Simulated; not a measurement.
Consider the ligand exchange at a Ga–F bond: `[F][GaH2]` + dimethylamine → `C[N](C)[GaH2]` + H–F.

Program: an electronic-structure code. Geometries: PBE0-D4/def2-TZVP. ΔE: electronic, gas phase. CCSD(T)/CBS is the MP2 limit (def2-TZVPP, def2-QZVPP) plus CCSD(T) − MP2 in def2-TZVPP, frozen cores. This one scheme is used for every species. DFT in def2-TZVPP. For Ga outer-core shells are correlated without core-valence functions, which leaves a few kJ/mol of doubt a bond. Scalar relativity is left out up to krypton.

(1) Is it downhill or uphill in electronic energy at CCSD(T)/CBS, and by how much? (Best estimate.)

(2) What do these levels give: LDA (SPW92), BHLYP-D4, PBE, r2SCAN0, CCSD(T)/def2-SVP, HF/def2-QZVPP? (An estimate is asked.)

Largest T1 diagnostic among the species: 0.015.

Results:

(1) Computed: Uphill: ΔE = +7.9 kcal/mol.

(2) The calculation gave: LDA (SPW92) 6.7, BHLYP-D4 12.2, PBE 11.5, r2SCAN0 11.9, CCSD(T)/def2-SVP 11.2, HF/def2-QZVPP 18.5 kcal/mol.

Leaving LDA and LC-ωPBE aside and taking each functional with its dispersion term where it has one, the values, not all of them listed here, spread over 3.7 kcal/mol, from revPBE-D4 to B97M-V. LDA lies −4.7 kcal/mol from PBE without D4. The D4 term adds −2.9 kcal/mol with B3LYP and −1.6 kcal/mol with PBE0; it sums over pairs of atoms, weighted by their polarisabilities, and B3LYP, whose exchange is more repulsive, gets the larger term. In def2-TZVPP, CCSD(T) changes the Hartree–Fock value by −9.2 kcal/mol (the triples alone add −1.2 kcal/mol) and MP2 changes it by −10.2 kcal/mol.

B3LYP here is the variant with VWN-RPA as its local correlation; programs differ in this.

Wall-clock times of runs on species here (2 to 12 atoms): revPBE-D4/def2-TZVPP single point (4 runs), 0.15 to 2.7 s each; BHLYP-D4/def2-TZVPP single point (4 runs), 0.2 to 3.3 s each; B97M-V/def2-TZVPP single point (4 runs), 0.45 to 11 s each; PBE0-D4/def2-TZVP vibrational analysis (4 runs), 1.2 s to 2.8 min each. They ran on 2 to 4 threads of Arm Neoverse V1 (where recorded). Some hosts were shared, and the program was a development build.
